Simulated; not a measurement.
Species: Ra. Configuration: [Rn] 7s2.

All-electron calculation, scalar-relativistic Kohn-Sham, PBE, spin-unpolarised, spherical densities, finite nucleus; Fermi nuclear charge, rms radius 5.7211 fm. Program: a radial shooting solver on a logarithmic mesh with Libxc functionals.

Energy parts (hartree):
total: -24962.9489
kinetic: 28827.7607
electron-nucleus: -62756.0327
Hartree: 9401.4396
exchange-correlation: -436.1165

Orbitals (lengths in bohr, moments of r in powers of bohr; r(max) is where P^2 peaks):
| orbital | occ. | eigenvalue (hartree) | <r^2> | r(max) |
|---|---|---|---|---|
| 1s | 2 | -3826.344 | 0.0002963 | 0.008785 |
| 2s | 2 | -703.2831 | 0.004453 | 0.05166 |
| 2p | 6 | -592.9109 | 0.003896 | 0.04364 |
| 3s | 2 | -174.4632 | 0.02853 | 0.1459 |
| 3p | 6 | -143.4375 | 0.03012 | 0.1476 |
| 3d | 10 | -114.5808 | 0.02502 | 0.1204 |
| 4s | 2 | -42.80087 | 0.1334 | 0.3260 |
| 4p | 6 | -32.64369 | 0.1543 | 0.3463 |
| 4d | 10 | -21.76910 | 0.1700 | 0.3502 |
| 4f | 14 | -10.01603 | 0.1772 | 0.3080 |
| 5s | 2 | -8.89960 | 0.5987 | 0.6889 |
| 5p | 6 | -5.86694 | 0.7652 | 0.7652 |
| 5d | 10 | -2.54392 | 1.129 | 0.8811 |
| 6s | 2 | -1.28333 | 3.138 | 1.518 |
| 6p | 6 | -0.60966 | 4.960 | 1.834 |
| 6d | 0 | -0.04837 | 22.51 | 3.026 |
| 7s | 2 | -0.12052 | 25.40 | 4.087 |
| 7p | 0 | -0.03716 | 54.62 | 5.738 |

The highest occupied level is 7s at -3.280 eV. Summed over all electrons, <r^2> = 109.8 bohr^2, which gives a Langevin (diamagnetic) susceptibility term of -87 x 10^-6 cm^3/mol. The density falls to 0.001 e/bohr^3 at r = 5.51 bohr.

Timing: the calculation behind this took 3.5 s on one thread (processor not recorded).
